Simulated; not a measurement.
Born–Oppenheimer molecular dynamics of C$_{4}$H$_{13}$Al (18 atoms, charge 0, multiplicity 1). It starts at the highest image of a converged band. Of that band: Neighbouring images differ by up to 1.5 eV, so the band resolves the path poorly. A vibrational analysis at the climbing image gives one clearly imaginary mode, 1281i cm⁻¹: a first-order saddle point.

Theory: RKS PBE0-D4/6-31G*.

```
ensemble                      : NVE (velocity Verlet)
time step                     : 0.5 fs
steps asked                   : 200
starting velocities drawn for : 100 K
seed                          : 7911
```

First frame:

```xyz
18
Properties=species:S:1:pos:R:3
Al 0.055 -0.401 0.055
C 0.287 -0.088 2.183
H -0.167 -0.641 3.018
H 1.372 -0.158 2.334
C -0.183 1.371 2.275
H 0.051 1.805 3.256
H 0.297 2.010 1.523
H -1.265 1.457 2.128
C 1.832 -0.291 -0.764
H 1.818 -0.584 -1.820
H 2.230 0.731 -0.720
H 2.549 -0.942 -0.251
C -1.665 0.284 -0.590
H -2.485 -0.004 0.078
H -1.667 1.379 -0.655
H -1.909 -0.097 -1.588
H -0.230 -2.042 0.656
H -0.078 -1.343 1.425
```

Question: What does the run give?

Answer: The run went to its last step.

```
steps done                                               : 200
time covered                                             : 100 fs
mean temperature over the second half                    : 580 K
spread of the potential energy over the second half      : 7.5 meV per atom
mean potential energy of the second half above the start : -55.1 meV per atom
```

The conserved energy stayed within 0.26 meV per atom of its start (net change 0.025 meV per atom), so the integration is sound. The kinetic energy rose, since the run started high on the potential surface and went downhill. It ends in pieces (C2H6 + C2H7Al), so much of that is their flight and rotation, not heat. A run of 0.1 ps of so small a system gives no equilibrium averages. The orbitals stay closed-shell, which can raise the energy where a bond breaks towards radicals; this wasn't checked here.

Question: What happens to the structure?

Answer: Between its relaxed ends the band would form Al1–H17, C2–H18 and break Al1–C2, H17–H18. These pairs go: Al1–H17 1.77 → 1.70 Å, C2–H18 1.51 → 1.20 Å, Al1–C2 2.16 → 4.72 Å, H17–H18 1.05 → 5.50 Å. In the last frame they stand as after the step (other bonds may differ from the relaxed reactants and products). Also parted: Al1–H18 1.67 → 4.89 Å. It ends as C2H6 + C2H7Al. Pairs count as bonded within 1.25 times the sum of covalent radii (0.12 Å more for H–H). The details hang on the random start.

Question: How do temperature and energy run in time?

Answer: 
| time (fs) | T (K) | potential energy less start (eV) | conserved less start (meV/atom) |
| --- | --- | --- | --- |
| 0 | 100 | 0.000 | 0.00 |
| 3 | 43 | 0.120 | 0.10 |
| 6 | 64 | 0.076 | 0.02 |
| 9 | 65 | 0.075 | 0.09 |
| 12 | 161 | -0.125 | 0.08 |
| 15 | 293 | -0.402 | -0.13 |
| 18 | 259 | -0.327 | 0.10 |
| 21 | 429 | -0.681 | -0.03 |
| 24 | 399 | -0.616 | 0.12 |
| 27 | 586 | -1.008 | -0.19 |
| 30 | 481 | -0.786 | 0.12 |
| 33 | 564 | -0.960 | -0.02 |
| 36 | 467 | -0.757 | 0.11 |
| 39 | 556 | -0.945 | -0.16 |
| 42 | 573 | -0.981 | -0.12 |
| 45 | 544 | -0.917 | 0.08 |
| 48 | 598 | -1.029 | 0.03 |
| 51 | 623 | -1.082 | 0.01 |
| 54 | 720 | -1.285 | -0.19 |
| 57 | 592 | -1.016 | 0.11 |
| 60 | 680 | -1.201 | -0.10 |
| 63 | 517 | -0.859 | 0.24 |
| 66 | 614 | -1.063 | -0.05 |
| 69 | 530 | -0.888 | 0.08 |
| 72 | 587 | -1.010 | -0.16 |
| 75 | 513 | -0.855 | -0.06 |
| 78 | 489 | -0.804 | 0.05 |
| 81 | 497 | -0.820 | 0.04 |
| 84 | 502 | -0.831 | 0.02 |
| 87 | 609 | -1.056 | -0.15 |
| 90 | 543 | -0.915 | 0.08 |
| 93 | 659 | -1.157 | -0.07 |
| 96 | 578 | -0.985 | 0.14 |
| 99 | 616 | -1.067 | -0.04 |

Time of the run: 9.3 min on 2 threads of Arm Neoverse V2, on a shared host, peak memory 0.26 GiB.
